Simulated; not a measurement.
Values are calculated unless marked as measured or tabulated.
Species: the curium ion Cm30+. Configuration: [Kr] 4d10 4f14 5s2 5p4 (the NIST ground configuration). Code: a radial shooting solver on a logarithmic mesh with Libxc functionals. Model: scalar-relativistic Kohn-Sham, PBE, spin-unpolarised, spherical densities, point nucleus.

Normalised radial functions P(r) = r R(r), r in bohr:

r              4d      4f       5p
0.002183   0.0006  0.0000   0.0254
0.002842   0.0011  0.0000   0.0382
0.003701   0.0023  0.0000   0.0571
0.004781   0.0044  0.0000   0.0836
0.006225   0.0088  0.0001   0.1221
0.008042   0.0170  0.0002   0.1732
0.01047    0.0329  0.0006   0.2416
0.01363    0.0628  0.0015   0.3240
0.01761    0.1146  0.0038   0.4078
0.02293    0.2060  0.0093   0.4760
0.02963    0.3477  0.0218   0.4871
0.03858    0.5606  0.0504   0.3916
0.05023    0.8299  0.1110   0.1482
0.06489    1.0840  0.2249  -0.2085
0.08449    1.2009  0.4321  -0.5653
0.1091     0.9906  0.7441  -0.6648
0.1421     0.3119  1.1648  -0.3062
0.1851    -0.7152  1.5914   0.4135
0.239     -1.6246  1.8485   0.9316
0.3113    -1.9715  1.7925   0.6696
0.4021    -1.6109  1.4106  -0.3443
0.5236    -0.8932  0.8497  -1.3557
0.6817    -0.3195  0.3665  -1.4953
0.8806    -0.0702  0.1065  -0.8950
1.147     -0.0075  0.0169  -0.2839
1.481     -0.0004  0.0014  -0.0458
1.929     0.0000  0.0000  -0.0028

4d: eigenvalue -1675.6 eV, 1 radial node at r = 0.155 bohr, <r> = 0.330 bohr, 90 % of the charge inside 0.486 bohr. 4f: eigenvalue -1284.5 eV, 0 radial nodes, <r> = 0.318 bohr, 90 % of the charge inside 0.486 bohr. 5p: eigenvalue -983.44 eV, 3 radial nodes at r = 0.0563, 0.160, 0.373 bohr, <r> = 0.626 bohr, 90 % of the charge inside 0.876 bohr.

The run behind this took 0.15 s (wall time) on one thread (processor not recorded).
